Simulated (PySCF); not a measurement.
# C2H8AsNSe2

The system: C2H8AsNSe2, a small molecule; neutral, singlet. The structure, one conformer, was relaxed in the gas phase by PBE0-D3(BJ)/def2-SVP. No frequency run checks that it is a minimum.

SMILES: CN(C)[As]([SeH])[SeH]

```xyz
14

Se    2.613    1.310    0.849
As    1.081    0.729   -0.884
Se    2.182   -1.419   -1.174
N    -0.421    0.338    0.094
C    -0.384   -0.474    1.283
C    -1.615    0.176   -0.703
H     2.293    2.739    0.704
H     1.229   -1.790   -2.235
H     0.473   -0.187    1.910
H    -0.304   -1.556    1.059
H    -1.303   -0.310    1.871
H    -1.775   -0.868   -1.044
H    -1.574    0.822   -1.595
H    -2.504    0.474   -0.120
```
Atoms count from 1 in this order.

Shieldings: GIAO PBE0/pcSseg-1. Shifts are against computed references at the same level: C TMS (σ 184.4 ppm), H TMS (σ 31.27 ppm). Core levels by delta-SCF with SCAN, pcX-2 on the ionised atom and pcseg-1 elsewhere, spin-free X2C; from the vacuum level, for chosen atoms.

**Question.** Give the shieldings and core levels atom by atom.

**Answer.** 
| atoms | bonded to | σ (ppm) | δ (ppm) | core level (eV) |
| --- | --- | --- | --- | --- |
| Se1 | 1 As + 1 H | 1778.5 | - | - |
| As2 | 1 N + 2 Se | 953.3 | - | - |
| Se3 | 1 As + 1 H | 1896.8 | - | - |
| N4 | 1 As + 2 C | 195.7 | - | 1s 404.34 |
| C5 | 1 N + 3 H | 147.0 | 37.4 | 1s 291.22 |
| C6 | 1 N + 3 H | 143.3 | 41.1 | 1s 291.59 |
| H7 | 1 Se | 29.09 | 2.18 | - |
| H8 | 1 Se | 29.87 | 1.39 | - |
| H9 H10 H11 | 1 C | 28.48 | 2.79 | - |
| H12 H13 H14 | 1 C | 28.71 | 2.56 | - |

Values are those of this one static structure, with the three H of a rotating XH3 group averaged; atoms that internal rotation interchanges would show their mean in an NMR spectrum.

**Question.** By CAM-B3LYP/def2-SVPD (TDDFT singlets, Tamm-Dancoff triplets, ionisation by delta-SCF), where does absorption start, and what does vertical ionisation take?

**Answer.** The lowest singlet lies at 4.32 eV (f 0.005), the strongest of the first 6 at 5.15 eV (f 0.144), the lowest triplet at 3.85 eV; vertical ionisation takes 8.34 eV.

Shieldings and excitations lack spin-orbit coupling, which matters at and next to atoms heavier than Zn.

The 3 runs behind this took 12 min in all, one thread each of Arm Neoverse V1 on a shared host, launched as `OMP_NUM_THREADS=1 python cluster_run.py task.json out`.
